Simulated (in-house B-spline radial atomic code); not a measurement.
Ionisation energies along the 1-electron series, configuration 1s1, as differences of self-consistent energies. NIST's values go from ground level to ground level; the uncertainty of those that are theory runs from under 0.1 % in few-electron ions to several per cent in heavy many-electron ones. Computed with a radial B-spline atomic code at the basis-set limit: non-relativistic Hartree-Fock, average of the configuration, point nuclei.

For ions that NIST doesn't list, the configuration is carried over from the isoelectronic series.

This level leaves out relativity, spin-orbit splitting included, which matters for heavy ions.

```csv
ion,configuration after,ionisation energy (eV),IE/(q+1)² (eV),-ε less Coulomb ΔSCF (eV),tabulated value (eV),tabulated kind,computed minus tabulated (eV)
Bk96+,bare,128016.0,13.606,-,149398,tabulated theory,-21382
Cf97+,bare,130669.1,13.606,-,153124,tabulated theory,-22455
Es98+,bare,133349.4,13.606,-,156927,tabulated theory,-23578
Fm99+,bare,136056.9,13.606,-,160808,tabulated theory,-24751
Md100+,bare,138791.7,13.606,-,164764,tabulated theory,-25972
No101+,bare,141553.6,13.606,-,168804,tabulated theory,-27250
Lr102+,bare,144342.8,13.606,-,172928,tabulated theory,-28585
Rf103+,bare,147159.2,13.606,-,177142,tabulated theory,-29983
Db104+,bare,150002.8,13.606,-,181445,tabulated theory,-31442
Sg105+,bare,152873.6,13.606,-,185835,tabulated theory,-32961
Bh106+,bare,155771.6,13.606,-,190329,tabulated theory,-34557
Hs107+,bare,158696.8,13.606,-,194911,tabulated theory,-36214
Mt108+,bare,161649.2,13.606,-,199605,tabulated theory,-37956
Ds109+,bare,164628.9,13.606,-2.7199e-08,204394,tabulated theory,-39765
Rg110+,bare,167635.7,13.606,-2.1754e-08,-,-,-
Cn111+,bare,170669.8,13.606,-1.6334e-08,-,-,-
Fl113+,bare,176819.6,13.606,-8.167e-09,-,-,-
Mc114+,bare,179935.3,13.606,-2.7223e-09,-,-,-
Lv115+,bare,183078.2,13.606,0,-,-,-
Ts116+,bare,186248.3,13.606,5.4447e-09,-,-,-
Og117+,bare,189445.7,13.606,1.0889e-08,-,-,-
```

Timing: 21 timed runs behind this needed 0.01 to 0.04 s of wall time each (median 0.02 s), on one thread (processor not recorded).
